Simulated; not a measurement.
CHBClN (`N#CBCl`). Charge 0, multiplicity 1.

Problem. What are the harmonic wavenumbers in cm⁻¹ at PBE0-D4/def2-TZVP (finite differences of forces, unscaled)? (Best estimate.)

Solution. The program gave: 172, 283, 466, 800, 811, 936, 1146, 2346, 2702.

Problem. Is this a minimum?

Solution. Yes, all 9 modes are real.

Problem. Give the ideal-gas thermochemistry at 298.15 K and 1 bar (rigid rotor, harmonic oscillator; point group Cs, symmetry number 1).

Solution. Zero-point energy 57.8 kJ/mol; H(298) − E = 71.7 kJ/mol; entropy 287.2 J/(mol·K), of which translation 162.4, rotation 102.8, vibration 22.0; G(298) − E = -13.9 kJ/mol.

Problem. And at 400, 500, 600, 800 and 1000 K?

Solution. 
```
T (K)  H − E (kJ/mol)  S (J/mol/K)  G − E (kJ/mol)
  400            78.5        306.6           -44.2
  500            85.8        323.0           -75.7
  600            93.7        337.3          -108.7
  800           110.6        361.6          -178.7
 1000           128.6        381.7          -253.1
```

Wall-clock times of runs on this molecule (5 atoms): PBE0-D4/def2-TZVP relaxation, 10 s; PBE0-D4/def2-TZVP vibrational analysis, 28 s. They ran on 2 threads (processor not recorded). The program was a development build.
